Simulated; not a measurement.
A set of 12 reactions (redistribution), with CCSD(T)/CBS values in kJ/mol:

| reaction | ΔE |
| --- | --- |
| `FBO[SiH2][SiH3]` + `CBBN` → `NBBF` + `CBO[SiH2][SiH3]` | 16.4 |
| `[CH3][GaH][CH3]` + `O=C/C=[CH]/[AlH2]` → `[CH3][GaH][CH]=O` + `C/C=[CH]/[AlH2]` | 44.1 |
| `[SiH3]C[SiH2][TeH]` + `[AlH3]` → H₂Te + `[AlH2][SiH2]C[SiH3]` | 55.4 |
| `[GeH3][Te][GeH3]` + `CO[SiH](Cl)Cl` → `Cl[SiH](Cl)[O][GeH3]` + `C[Te][GeH3]` | -30.7 |
| `[SiH3][SbH2]` + `ClC[SiH2]Cl` → `ClC[SiH2][SbH2]` + `[SiH3]Cl` | 5.9 |
| `[F][Ti]([F])([F])[Cl]` + `[F][GeH2][I]` → `[F][Ti]([F])([Cl])[I]` + `[F][GeH2][F]` | 36.8 |
| `S[SiH2]CCl` + `CB(C)C[SiH3]` → `[SiH3][SiH2]CCl` + `CB(C)CS` | 118.5 |
| `BOC(C)=O` + `[SiH3]O[SiH2]Br` → `BO[SiH2]Br` + `CC(=O)O[SiH3]` | -0.4 |
| `[CH3][Ge]([F])([F])[Cl]` + `[OH][Cd][F]` → `[CH3][Ge]([OH])([F])[Cl]` + `[F][Cd][F]` | -4.4 |
| `[OH][GeH]([F])[GeH3]` + `Cl[CH2][GeH]([Cl])[Cl]` → `[OH][GeH]([F])[CH2]Cl` + `[Cl][GeH]([Cl])[GeH3]` | -10.4 |
| `CCB(F)Br` + `[OH][GeH3]` → `OB(F)Br` + `C[CH2][GeH3]` | -88.8 |
| `BrC[SiH2]Br` + `CBO` → `C[SiH2]Br` + `OBCBr` | -5.4 |

Program: an electronic-structure code. Geometries: PBE0-D4/def2-TZVP. ΔE: electronic, gas phase. CBS: MP2 limit from def2 TZ/QZ plus the TZ coupled-cluster correction, frozen cores. This one scheme is used for every species. Double bonds are as drawn, so ΔE can hold a change between cis and trans. DFT in def2-TZVPP. B3LYP here is the variant with VWN-RPA as its local correlation; programs differ in this. def2 core potentials past Kr. For Br, Cd, Ga, Ge, I, Sb, Te, Ti outer-core shells are correlated without core-valence functions, which leaves a few kJ/mol of doubt a bond. Scalar relativity is left out up to krypton. Each species was taken in one conformer, which may not be the lowest. Close contacts that the SMILES don't draw, and that count in the energies: S···B 2.35 Å in `CB(C)CS`.

**Question.** Give the mean, mean absolute and largest difference (level minus CCSD(T)/CBS, kJ/mol) for: PBE-D4, r2SCAN-D4, PBE, r2SCAN, B3LYP, HF/def2-TZVPP, MP2/def2-TZVPP, SCS-MP2/def2-TZVPP, CCSD/def2-TZVPP, HF/def2-QZVPP, MP2/def2-QZVPP, SCS-MP2/def2-QZVPP, MP2/CBS(def2), CCSD/CBS(def2). (Best estimate.)

**Answer.** The program gave:
```csv
level,mean,mean absolute,largest
PBE-D4,-1.3,6.9,-21.1
r2SCAN-D4,0.6,4.1,-13.2
PBE,-1.0,7.6,-22.7
r2SCAN,0.7,4.3,-13.6
B3LYP,1.4,3.8,9.8
HF/def2-TZVPP,4.9,8.1,18.8
MP2/def2-TZVPP,0.6,3.7,-13.1
SCS-MP2/def2-TZVPP,0.6,3.0,-7.6
CCSD/def2-TZVPP,0.4,1.9,7.8
HF/def2-QZVPP,4.8,8.3,19.8
MP2/def2-QZVPP,1.2,4.0,12.6
SCS-MP2/def2-QZVPP,1.1,3.3,11.5
MP2/CBS(def2),1.6,4.2,15.6
CCSD/CBS(def2),1.4,2.0,9.7
```

The largest T1 diagnostic in the set is 0.024, for `[F][Ti]([F])([F])[Cl]` (customary mark 0.02).

CCSD(T)/CBS is a level of theory with its own doubt, and the functionals carry their triple-zeta basis error, so these figures describe this set and don't rank the functionals.

Wall-clock times of runs on species here (3 to 16 atoms): PBE-D4/def2-TZVPP single point (48 runs), 0.3 to 6.5 s each on 2 to 4 threads; PBE0-D4/def2-TZVPP single point (48 runs), 0.25 to 12 s each on 2 to 4 threads; CCSD(T)/def2-QZVPP single point (7 runs), 3 to 29 s each on 2 to 4 threads, plus one NVIDIA H100 GPU for 3 of the runs; MP2/def2-QZVPP single point (41 runs), 2.6 to 64 s each on 2 to 4 threads, plus one NVIDIA H100 GPU for 2 of the runs; CCSD(T)/def2-TZVPP single point (48 runs), 0.75 s to 19 min each on 2 to 4 threads, plus one NVIDIA H100 GPU for 3 of the runs; PBE0-D4/def2-TZVP vibrational analysis (40 runs), 1.5 s to 4.9 min each on 2 to 4 threads, plus one NVIDIA H100 GPU for 2 of the runs. They ran on various AMD EPYC, Arm Neoverse and Intel Xeon processors (where recorded). Some hosts and some GPUs were shared, so the times are rough. The program was a development build.
